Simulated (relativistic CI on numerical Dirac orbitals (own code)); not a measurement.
One change at a time: Sg47+

Base calculation: Dirac-Coulomb-Breit CI, separate exchange-only KLI orbitals for each configuration, QED by a radiative potential, unscaled Slater integrals.

Configuration list (outside the closed core [Ar] 3d10): 4s2 4p6 4d10 4f13, 4s2 4p6 4d9 4f14, 4s2 4p6 4d10 4f12 5s, 4s2 4p6 4d10 4f11 5s2, 4s2 4p6 4d10 4f12 5p, 4s2 4p5 4d10 4f14, 4s2 4p6 4d10 4f11 5s 5p, 4s2 4p6 4d10 4f12 5d, 4s2 4p6 4d9 4f13 5s, 4s2 4p6 4d10 4f11 5p2, 4s2 4p6 4d9 4f12 5s2, 4s 4p6 4d10 4f14, 4s2 4p6 4d8 4f14 5s, 4s2 4p6 4d10 4f12 5f, 4s2 4p6 4d9 4f13 5p, 4s2 4p6 4d8 4f14 5p. Levels of other configurations are missing.

Variants: (1) P86 correlation estimate; (2) Breit term removed. Shifts of the energy above 4s2 4p6 4d10 4f13 2F°_7/2, in eV, for the lowest level and the first level of each name with at least 55 % of one term (blank where a level changes its place among those of its configuration and J or its character, or is not in the variant):

```
                        Level     Base    Δ(1)    Δ(2)
    4s2 4p6 4d10 4f13 2F°_7/2    0.000   0.000   0.000
    4s2 4p6 4d10 4f13 2F°_5/2   27.657   0.000  +0.739
 4s2 4p6 4d10 4f12 5s 4H_13/2  355.464  +1.555  -1.618
 4s2 4p6 4d10 4f12 5s 2H_11/2  357.512  +1.555  -1.687
  4s2 4p6 4d10 4f12 5s 4F_9/2  357.783  +1.555  -1.939
 4s2 4p6 4d10 4f12 5s 4H_11/2  383.122  +1.555  -0.964
  4s2 4p6 4d10 4f12 5s 4H_9/2  383.127  +1.555  -1.034
  4s2 4p6 4d10 4f12 5s 4F_7/2  385.183  +1.555  -1.189
  4s2 4p6 4d10 4f12 5s 4F_5/2  386.553  +1.555  -1.308
  4s2 4p6 4d10 4f12 5s 4P_5/2  392.804  +1.555  -1.325
 4s2 4p6 4d10 4f12 5s 2I_13/2  394.507  +1.555  -0.663
 4s2 4p6 4d10 4f12 5s 2I_11/2  394.662  +1.555  -0.739
  4s2 4p6 4d10 4f12 5s 4P_3/2  397.157  +1.555  -1.637
  4s2 4p6 4d10 4f12 5s 2P_1/2  398.583  +1.555  -1.669
  4s2 4p6 4d10 4f12 5s 4H_7/2  411.493  +1.555  -0.302
  4s2 4p6 4d10 4f12 5s 2S_1/2  434.295  +1.555  -0.994
4s2 4p6 4d10 4f12 5p 4G°_11/2  455.997  +1.829  -3.187
      4s2 4p6 4d9 4f14 2D_5/2  474.404  +0.106  +1.770
 4s2 4p6 4d10 4f12 5p 2P°_1/2  478.258  +1.829  -3.968
4s2 4p6 4d10 4f12 5p 2K°_13/2  494.959  +1.829  -2.055
4s2 4p6 4d10 4f12 5p 2H°_11/2  495.615  +1.829  -2.222
      4s2 4p6 4d9 4f14 2D_3/2  570.757  +0.106  +3.292
```

At this charge energies of transitions that change n are usually good to better than 1 %, and those within a shell (Δn = 0) to a few per cent.

Ionisation energy from the two ground configurations alone: base 2522.8 eV; P86 correlation estimate 2525.19 eV; Breit term removed 2523.79 eV.

LS names give the leading component of a level, which can be under half, so a name can repeat, a term be missing and a line seem to break the LS rules.

Run times: 3 timed runs behind this took 0.99 to 1.2 s of wall time each, on one thread (processor not recorded).
